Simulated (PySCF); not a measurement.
# Static response to an electric field

Species: C5H4O3.
Structure used (GFN2-xTB), in Å, numbered top down from 1:
```xyz
12
C5H4O3 angstrom
C     -2.302    1.269   -0.404
C     -1.721    0.275   -0.079
C     -0.985   -0.919    0.292
C      0.396   -0.829   -0.318
O      0.804   -1.455   -1.240
O      1.131    0.114    0.381
C      2.326    0.584   -0.046
O      2.881    0.346   -1.063
H     -2.835    2.130   -0.678
H     -0.902   -0.972    1.380
H     -1.490   -1.806   -0.095
H      2.697    1.264    0.741
```

Level: PBE0/def2-SVPD (PySCF), static field, nuclei fixed, core orbitals frozen in the response. The polarisability tensor in these axes (au):

```
x   74.89 -4.86 -2.17
y   -4.86 66.34  1.76
z   -2.17  1.76 55.89
```

Problem. Give the principal values, the mean and the anisotropy Δα = √{½[(α1 − α2)² + (α2 − α3)² + (α1 − α3)²]}.

Solution. Principal values 55.50, 64.20 and 77.43 au; mean 65.71 au = 9.74 Å³ = 10.83 × 10⁻⁴⁰ C²·m²/J; Δα = 19.13 au (29 % of the mean).

Problem. What is the dipole moment, and where does it point?

Solution. (-2.04, 0.94, 3.17) D, 3.89 D in size, pointing from the negative to the positive side. Measured along this direction, the outermost atoms are O8 at the negative end and H9 and H10 at the positive end.

Problem. Traceless (Buckingham) quadrupole moment about the centre of nuclear charge: eigenvalues?

Solution. -12.26, 4.05, 8.21 D·Å. The values depend on the origin, since the dipole doesn't vanish. The electronic extent ⟨r²⟩ about the same centre is 1000 bohr², a root-mean-square distance of 2.20 Å for the 58 electrons.

Problem. What molar refraction does this α imply?

Solution. Lorentz–Lorenz: R = (4π/3)N_A α = 2.5225 cm³/(mol·Å³) × 9.74 Å³ = 24.6 cm³/mol, in the limit of long wavelengths.

Problem. Give the principal axes and the span of the nuclei along them.

Solution. Largest value along (0.90, -0.42, -0.12), where the nuclei span 5.94 Å; middle along (0.43, 0.90, 0.08), 4.62 Å; least along (0.08, -0.13, 0.99), 2.58 Å. The response follows the extents in order.

Isolated species at its GFN2-xTB geometry (one conformer only).

These values come from a run that also computed excited states. Time: 23 s; peak memory 0.80 GiB. Hardware: one thread, Intel Xeon Platinum 8375C at 2.90 GHz (x86_64) (shared host).
